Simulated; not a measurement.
All-electron atom: Db I in [Rn] 5f14 6d3 7s2 (the NIST ground configuration). Calculated with a radial shooting solver on a logarithmic mesh with Libxc functionals: scalar-relativistic Kohn-Sham, LDA (Slater exchange, Perdew-Wang correlation), spin-polarised, spherical densities, finite nucleus; open shells are filled with parallel spins first (spin-orbit coupling, left out, can overturn this in heavy ions); Fermi nuclear charge, rms radius 5.96 fm (estimated from 0.836 A^(1/3) + 0.57 fm).

Local quantities along the radius. ELF = 1/(1 + alpha^2) is the electron localisation function; alpha = (tau - tau_W)/tau_unif compares the Pauli kinetic energy density with that of the uniform gas (summed over spins). tau is taken from the large components.

```
   r/bohr * ELF (the largest magnitude, 1, reaches the edge; | marks zero)
0.0008972 |                                                      *
 0.001236 |                                                      *
 0.001702 |                                                      *
 0.002325 |                                                      *
 0.003201 |                                                      *
 0.004409 |                                                     *
 0.006023 |                                                    *
 0.008294 |                                            *
  0.01142 |                          *
  0.01573 |                 *
  0.02149 |                           *
  0.02959 |                                       *
  0.04075 |                                     *
  0.05568 |                    *
  0.07667 |                         *
   0.1056 |                                     *
   0.1442 |                      *
   0.1986 |                         *
   0.2736 |                                      *
   0.3737 |                  *
   0.5147 |                            *
   0.7088 |                                *
   0.9683 |                         *
    1.333 |                           *
    1.836 |                    *
    2.509 |                 *
    3.455 |                        *
    4.758 |              *
      6.5 | *
    8.951 *
```

On this mesh the ELF has minima near r = 0.016, 0.065, 0.17, 0.44, 2.2 bohr, which separate the shells, and maxima near 0.035 (0.75), 0.11 (0.70), 0.27 (0.70), 0.60 (0.64), 1.3 (0.50), 3.5 (0.45).

Cost: the calculation behind this needed 0.39 s (wall time) on one thread (processor not recorded).
